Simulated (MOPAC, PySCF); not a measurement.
C5H8, SMILES `C/C=C\C=C` (C–C–C–C torsion 180°), neutral singlet in the gas phase. 

Z-matrix (Å, degrees):
```
C
C 1 1.3389
H 2 1.0858 1 117.31
H 1 1.0862 2 117.85 3 0.00
C 1 1.4513 4 115.35 2 180.00
C 5 1.3352 1 123.75 4 0.00
H 6 1.0816 5 121.73 1 -180.00
H 6 1.0841 7 116.94 5 -180.00
H 5 1.0844 6 118.59 7 0.00
C 2 1.4951 3 115.18 1 180.00
H 10 1.0884 2 113.08 3 -180.00
H 10 1.0942 11 107.93 9 -122.64
H 10 1.0942 11 107.93 12 -114.71
```
Charge 0, spin multiplicity 1.

All levels are single points at this geometry (B3LYP-D3(BJ)/def2-TZVP); Pople sets use spherical d functions. Orbital energies aren't observables, and empty levels follow the basis.

| level | HOMO (eV) | LUMO (eV) | gap (eV) | dipole (D) | vertical IE, Delta-SCF (eV) |
|---|---|---|---|---|---|
| B3LYP-D3(BJ)/def2-TZVP in PySCF | -6.28 | -0.88 | 5.40 | 0.59 | – |
| B3LYP/3-21G in PySCF | -6.00 | -0.37 | 5.64 | 0.53 | – |
| B3LYP/6-311+G** in PySCF | -6.30 | -0.93 | 5.37 | 0.61 | – |
| B3LYP/6-31G* in PySCF | -5.94 | -0.40 | 5.54 | 0.53 | 8.21 |
| BP86/6-31G* in PySCF | -5.26 | -1.27 | 3.99 | 0.58 | – |
| M06-2X/6-31G* in PySCF | -7.34 | 0.61 | 7.95 | 0.49 | – |
| SVWN5/6-31G* in PySCF | -5.30 | -1.35 | 3.95 | 0.62 | 8.39 |
| HF/3-21G in PySCF | -8.41 | 3.57 | 11.98 | 0.47 | – |
| HF/6-31G* in PySCF | -8.33 | 3.64 | 11.97 | 0.44 | – |
| HF/STO-3G in PySCF | -6.86 | 6.69 | 13.55 | 0.36 | – |
| AM1 in MOPAC | -9.09 | 0.41 | 9.51 | 0.31 | – |
| PM3 in MOPAC | -9.18 | 0.22 | 9.40 | 0.32 | – |
| PM7 in MOPAC | -9.24 | 0.21 | 9.45 | 0.77 | – |
